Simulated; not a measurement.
Consider the formal exchange of groups at a Zn–B bond: `C[SiH2][BH][ZnH]` + `CCCN` → `NC[CH2][ZnH]` + `CB[SiH2]C`.

Gas-phase electronic energies from the program, PBE0-D4/def2-TZVP geometries. CCSD(T)/CBS adds triple-zeta CCSD(T) − MP2 to the extrapolated MP2 energy (def2 sets, frozen cores). Functionals use def2-TZVPP. Scalar relativity is left out up to krypton. Each species was taken in one conformer, which may not be the lowest. Close contacts that the SMILES don't draw, and that count in the energies: Zn···N 2.48 Å in `NC[CH2][ZnH]`.

```csv
level,ΔE (kcal/mol)
PBE-D4,-12.6
r2SCAN-D4,-13.8
PBE0-D4,-12.3
ωB97M-V,-13.2
B2PLYP,-12.5
CCSD(T)/def2-TZVPP,-12.5
HF/def2-QZVPP,-9.1
SCS-MP2/def2-QZVPP,-12.6
```

What does CCSD(T)/CBS give? (An estimate is asked.)

The program gave: -12.3 kcal/mol. The listed levels differ from it by -0.3, -1.5, 0.0, -0.9, -0.2, -0.2, 3.2, -0.3 kcal/mol.

Largest T1 diagnostic among the species: 0.014.

In def2-TZVPP, CCSD(T) changes the Hartree–Fock value by −3.3 kcal/mol (the triples alone add −0.6 kcal/mol) and MP2 changes it by −5.0 kcal/mol. The D4 term adds −0.8 kcal/mol with B3LYP and −0.4 kcal/mol with PBE0; it sums over pairs of atoms, weighted by their polarisabilities, and B3LYP, whose exchange is more repulsive, gets the larger term.

B3LYP here is the variant with VWN-RPA as its local correlation; programs differ in this.

CCSD(T)/CBS has its own doubt, a few kJ/mol, so smaller differences from it don't rank the levels.

Wall times of runs on species here (11 to 13 atoms): PBE-D4/def2-TZVPP single point (4 runs), 1.9 to 3.6 s each; B97M-V/def2-TZVPP single point (2 runs), 7 to 7.5 s each; MP2/def2-QZVPP single point (2 runs), 17 s each; PBE0-D4/def2-TZVP vibrational analysis (2 runs), 1.7 to 2.6 min each. They ran on 4 threads of various AMD EPYC and Arm Neoverse processors. The hosts were shared, and the program was a development build.
